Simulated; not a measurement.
The numbers below are computed, except where a source is named.
Exchange energies: the exact (Fock) value of the Kohn-Sham orbitals and density-functional approximations, as 100 (|E| - |E exact|)/|E exact|, negative where the magnitude is too small. Species: Rg [Rn] 5f14 6d10 7s1; Kr3+ [Ar] 3d10 4s2 4p3; Ru26+ [Ar]; Br2+ [Ar] 3d10 4s2 4p3. Level of theory: non-relativistic Kohn-Sham, PBE, spin-polarised, spherical densities, point nucleus (a radial shooting solver on a logarithmic mesh with Libxc functionals). Every spin shell is full or empty, so the densities are truly spherical. Functionals are evaluated on that one density, not self-consistently.

functional             Rg      Kr3+     Ru26+      Br2+
exact (hartree)  -586.915  -92.7511  -91.2098  -88.9945
LDA                 -3.29     -5.54     -6.60     -5.57
B88                 +0.02     +0.09     +0.15     +0.11
PBEsol              -1.60     -2.51     -2.89     -2.51
RPBE                -0.26     -0.13     -0.01     -0.10
PW91                +0.01     +0.04     +0.02     +0.06
PW86                -0.52     +0.06     +0.28     +0.10
OPTX                +2.24     +0.92     +0.63     +0.91
AM05                -3.15     -5.08     -5.85     -5.10
B86b                -0.05     +0.09     +0.14     +0.11
revTPSS             -0.90     -0.79     -0.64     -0.76
Tao-Mo              -0.84     -0.65     -0.39     -0.62
MVS                 +0.01     +0.05     -0.15     +0.07

Timing: 4 timed runs behind this needed 0.18 to 0.54 s of wall time each, on one thread (processor not recorded).
